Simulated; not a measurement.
# Which isomer of C2H8GeO gives these data?

These gas-phase data were calculated for one isomer of C2H8GeO at B3LYP-D3(BJ)/def2-SVP (harmonic, unscaled wavenumbers; equilibrium rotational constants with average atomic masses):

| Property | Result |
| --- | --- |
| rotational constants | 12.04, 2.758, 2.381 GHz |
| all wavenumbers above 1500 cm⁻¹ | 3152, 3145, 3080, 3046, 3012, 2957, 2093, 2089 |

Candidates:

(1) `[CH3][GeH]([CH3])[OH]`, a singlet
(2) `C[CH2][GeH2][OH]`, a singlet
(3) `C[O][GeH2][CH3]`, a singlet

Q: Which candidate do the data belong to?

A: Candidate (3). No mode falls between 3300 and 4000 cm⁻¹, where the O–H stretch of (1), (2) would stand.

The same quantities for all candidates:

|  | rotational constants (GHz) | wavenumbers above 1500 cm⁻¹ | E above the lowest, B3LYP-D3(BJ)/def2-SVP (kcal/mol) |
| --- | --- | --- | --- |
| (1) | 5.243, 4.737, 3.071 | 3846, 3147, 3139, 3137, 3130, 3042, 3035, 2076 | 0.0 |
| (2) | 7.582, 3.096, 2.471 | 3844, 3112, 3100, 3077, 3032, 3024, 2145, 2089 | 9.0 |
| (3) | 12.04, 2.758, 2.381 | 3152, 3145, 3080, 3046, 3012, 2957, 2093, 2089 | 16.2 |

Each candidate is one conformer. Programs: an electronic-structure code.

Run times: 6 timed runs behind this (inputs of 12 atoms) took 26 s to 4.3 min of wall time each (median 2.3 min), on 2 threads of AMD EPYC 7R43 (Zen 3). Launch command: `dft run input.yaml --threads 2 --pin off --max-ram 4350MiB --events-out events.jsonl --progress --plain --runs-dir runs`. The hosts were shared with other jobs. The program was a development build.
